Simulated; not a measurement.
Reaction: C2H5I (iodoethane, SMILES CCI) → C2H4I (SMILES C[CH]I, doublet) + H (doublet) (the C-H bond breaks)
Each species at its own B3LYP-D3(BJ)/def2-TZVP minimum.

Quantity: bond dissociation energy (electronic), in kcal/mol. Open shells are spin-unrestricted; no spin-orbit coupling. Correlated methods leave the cores frozen (noble-gas shells, and filled d and f shells in the p block). Past Kr the def2 sets carry scalar-relativistic core potentials. CBS(X,Y): correlation extrapolated as X^-3, Hartree-Fock from the larger set. A bracket is a step between two methods taken in the basis named. For partners of very few electrons the exact lower level stands in for a higher one. Spin-orbit terms, left out, reach several kcal/mol where a free Br or I atom forms; here iodine stays bound to carbon on both sides, so they largely cancel.

CCSD(T)/CBS(def2-TZVPP,def2-QZVPP) + [CCSDT(Q) - CCSD(T)]/def2-SVP gives 106.1 kcal/mol.

Problem. What does PBE/def2-TZVPD give here, and how do the other levels compare?

Solution. PBE gives 100.5 kcal/mol, 5.6 kcal/mol below it. Differences of the others: B3LYP/def2-TZVPD -3.3; wB97M-V/def2-TZVPD -0.6; B2PLYP/def2-TZVPD -2.9; CCSD(T)/CBS(def2-TZVPP,def2-QZVPP) 0.1 kcal/mol.
